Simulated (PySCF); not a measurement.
What the low excited states add to the polarisability

Ag(C2H4)Cl, C2H4AgCl (singlet state).
Structure used (PBE0-D3(BJ)/def2-SVP), in Å, numbered top down from 1:
```
atom  x, y, z in Å
Ag1   -0.010    0.015   -1.374
C2    -0.382    0.554    0.792
C3     0.391   -0.569    0.774
H4     0.065    1.550    0.883
H5    -1.471    0.494    0.883
H6    -0.053   -1.566    0.850
H7     1.482   -0.510    0.851
Cl8   -0.022    0.032   -3.658
```

Level of theory: PySCF, TDDFT B3LYP/def2-SVPD, vertical, gas phase, core orbitals frozen in the response, def2 core potentials past Kr. Spin–orbit coupling is left out.

Computed singlets:

| state | E (eV) | f |
| --- | --- | --- |
| S1 | 3.89 | 0.0000 |
| S2 | 4.25 | 0.086 |
| S3 | 4.40 | 0.015 |
| S4 | 5.27 | 0.018 |
| S5 | 5.35 | 0.019 |
| S6 | 5.99 | 0.010 |
| S7 | 6.10 | 0.011 |
| S8 | 6.13 | 0.0000 |
| S9 | 6.13 | 0.0007 |
| S10 | 6.37 | 0.097 |

Task: Build the mean polarisability up from these states and compare it with the full response value.

Result: Each state adds f / ΔE² (ΔE in hartree, 27.2114 eV).

```
state  f/ΔE² (au)  running sum (au)  running share of α (%)
   S1        0.00              0.00                     0.0
   S2        3.51              3.51                     5.0
   S3        0.59              4.10                     5.8
   S4        0.48              4.58                     6.5
   S5        0.48              5.06                     7.2
   S6        0.21              5.28                     7.5
   S7        0.21              5.49                     7.8
   S8        0.00              5.49                     7.8
   S9        0.01              5.50                     7.9
  S10        1.76              7.26                    10.4
```

The full response gives 70.09 au (10.39 Å³), so 62.8 au comes from the higher roots of the same equations.

Task: By how much does the contribution of these states grow at 589.3 nm?

Result: With ω = 0.0773 hartree each state's term in the mean polarisability goes from f / ΔE² to f / (ΔE² − ω²); the sum over all 10 states goes from 7.26 to 9.03 au, a rise of 1.77 au.

The largest single term belongs to S2, although S10 has the larger f: the term falls with the square of the energy.

The TDDFT B3LYP/def2-SVPD run behind this (8 atoms in its input) took 12 s (wall time) on one thread (processor not recorded).
